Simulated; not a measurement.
**Relative stability**

Two relaxed structures of CH$_{3}$BF$_{2}$, closed shell (PBE0-D4/def2-TZVP; forces vanish, vibrations not checked).

A:

```xyz
7
angstrom
B 0.1094 1.2570 0.6668
C 0.0743 -0.0158 0.1011
F 0.4964 -1.1620 0.7054
F 0.0043 -3.0308 -1.1646
H 0.2441 -2.5504 -0.4077
H 0.1015 2.3605 1.0632
H -0.3088 -0.1847 -0.9028
```

B:

```tsv
atom	x (Å)	y (Å)	z (Å)
B1	0.0498	-0.8267	0.3039
C2	-0.0480	0.6311	-0.2274
F3	0.5477	-1.1080	1.4969
F4	-0.3345	-1.8656	-0.4194
H5	-0.8599	0.7524	-0.9454
H6	-0.1579	1.3556	0.5803
H7	0.8825	0.8763	-0.7525
```

Program: an electronic-structure code. Basis: def2-TZVPP. Cores are frozen in the correlated methods. B3LYP uses VWN-RPA correlation.

(1) Which structure is lower at CCSD(T), and by how much? (An estimate is asked for; the value comes from the calculation.)

The T1 diagnostic stays at or below 0.013.

Results:

(1) The calculation gives: B, by 632.0 kJ/mol (electronic energy, against the other). By their contacts, A is a complex of CH₂BF ([BH][CH][F]) + HF and B is CH₃BF₂ ([CH3][B]([F])[F]).

All methods give the same order:

```tsv
method	E(B) − E(A) (kJ/mol)
PBE-D4	-616.8
r2SCAN-D4	-642.8
PBE0-D4	-636.6
B3LYP-D4	-621.8
wB97M-V	-631.9
HF	-646.3
MP2	-648.3
CCSD	-635.3
CCSD(T)	-632.0
```

Labels in which every atom is bracketed show which atoms are joined, not bond orders.

For scale, one of the runs: CCSD(T)/def2-TZVPP, 166 basis functions, launched by `dft run in.yaml --threads 2 --pin off --events-out ev --progress --plain --max-ram 4352MiB`. The run took 37 s on 2 CPU threads of an Arm Neoverse V1 (shared host), with 1.5 GiB of host memory at its peak.
